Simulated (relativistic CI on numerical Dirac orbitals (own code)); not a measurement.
Calculated at this level of theory: Dirac-Coulomb-Breit CI, KLI orbitals optimised for each configuration, QED by a radiative potential, unscaled Slater integrals (own radial code, finite nucleus).

The strongest absorption lines from the ground level of an ion, among the configurations computed and to levels below about 506 eV (vacuum wavelength in nm, gf): 2.4491 (0.36), 2.4557 (0.38), 2.4628 (9.7), 2.5033 (0.059), 2.5700 (6.9), 2.6076 (0.028), 2.6626 (0.038), 2.6789 (1).

Q: Which ion is it?
A. Cn⁵⁶⁺
B. Hs⁵²⁺
C. Hs⁵⁰⁺
D. Rf⁴⁸⁺

A: B. Hs⁵²⁺ has 56 electrons and the ground level 4s2 4p6 4d10 4f10 5I_8; the strongest line goes to 4s2 4p6 4d9 4f11 5H°_7. The pattern of lines fixes the number of electrons, and along that sequence the line energies rise steadily with the charge (about as its square where n changes within one kind of shell, about linearly where n is kept but much faster in heavy ions where fine structure, which grows about as Z⁴, sets the gap, and irregularly where shells cross), which fixes Z. Configurations outside the model, such as inner-shell arrays, can give stronger lines. At this charge energies of transitions that change n are usually good to better than 1 %, and those within a shell (Δn = 0) to a few per cent.

LS names give the leading component of a level, which can be under half, so a name can repeat, a term be missing and a line seem to break the LS rules.

The calculation behind this needed 2.8 s of wall time on one thread (processor not recorded).
